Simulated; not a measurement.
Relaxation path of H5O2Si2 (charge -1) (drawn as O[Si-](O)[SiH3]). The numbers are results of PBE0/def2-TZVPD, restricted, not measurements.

SMILES: O[Si-](O)[SiH3]
```xyz
9

O     -1.2256     1.6072    -0.6161
Si     1.3498    -0.2390     0.0871
O     -1.7269    -1.1479    -0.4060
Si    -0.6112     0.0389    -0.9486
H     -1.3191     1.6381     0.3694
H      2.3018     0.7765    -0.3869
H      1.1574    -0.0934     1.5376
H      1.8727    -1.5813    -0.2071
H     -1.7990    -0.9991     0.5705
```
Charge -1, spin multiplicity 1.

Energy above the end point at the optimiser's evaluations (trial steps that it rejected included):

```tsv
evaluation	kcal/mol
1	19.51
2	3.96
3	0.80
4	1.04
5	0.16
6	0.08
7	0.03
8	0.54
9	0.01
10	0.08
11	0.01
12	0.00
13	0.00
14	0.00
15	0.00
```

Distances along the way (Å):

| evaluation | Si2–Si4 | Si2–H7 | Si2–H8 |
|---|---|---|---|
| 1 | 2.24 | 1.47 | 1.47 |
| 3 | 2.42 | 1.53 | 1.51 |
| 6 | 2.49 | 1.53 | 1.51 |
| 9 | 2.48 | 1.53 | 1.51 |
| 12 | 2.48 | 1.53 | 1.51 |
| 15 | 2.48 | 1.53 | 1.51 |

Outcome: the intended bonds are there; minimum (Cs). Another start of this set ends 40.5 kcal/mol lower at this level ([O-][SiH2]O[SiH3]; Cs).
